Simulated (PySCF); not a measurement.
Harmonic spectrum computed at PBE0 in the def2-TZVP basis family (core potentials from Rb on, PySCF, no spin–orbit coupling):

```csv
ω (cm⁻¹),IR (km/mol)
220,8.9
590,88.6
861,36.0
```

Q: Which molecule gave it? In each, all ligands are bound to the one heavy central atom.
A. BrOF (singlet)
B. IOF (singlet)
C. ScOF (singlet)
D. SbOF (singlet)
E. InOF (singlet)

A: B. It has Cs symmetry with I–F 1.917 Å, I–O 1.790 Å.

Cost: 5 timed runs behind this (inputs of 3 atoms) needed 13 to 43 s of wall time each (median 21 s), on 2 to 4 threads of Arm Neoverse V2 (where recorded). Some hosts were shared with other jobs, which can slow a run.
